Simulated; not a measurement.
Intended: potassium atom (K), doublet, BLYP/STO-3G run with an electronic-structure code.

The input:
Input:
```yaml
crystal:
  periodic: [false, false, false]
  atoms:
    - {symbol: K, position_ang: [0.00000000, 0.00000000, 0.00000000]}
basis:
  gaussian:
    orbitals: STO-3G
hamiltonian:
  xc: blyp
total_charge: 1
magnetization: {spin_polarized: true, initial_magnetization: 1}
```

It wrote (shortened):

```
Error: a molecule whose nuclei and cores have a total charge of 19 cannot have a net charge of 1 together with 1 unpaired electrons
```

### Question
Why isn't this the intended calculation, and what should change?

### Answer
The charge was typed as 1. The program stops before any SCF cycle: `Error: a molecule whose nuclei and cores have a total charge of 19 cannot have a net charge of 1 together with 1 unpaired electrons`. Mend: total_charge 0.
```diff
   xc: blyp
-total_charge: 1
 magnetization: {spin_polarized: true, initial_magnetization: 1}
```
The mended run converges to -593.72513 Eh.
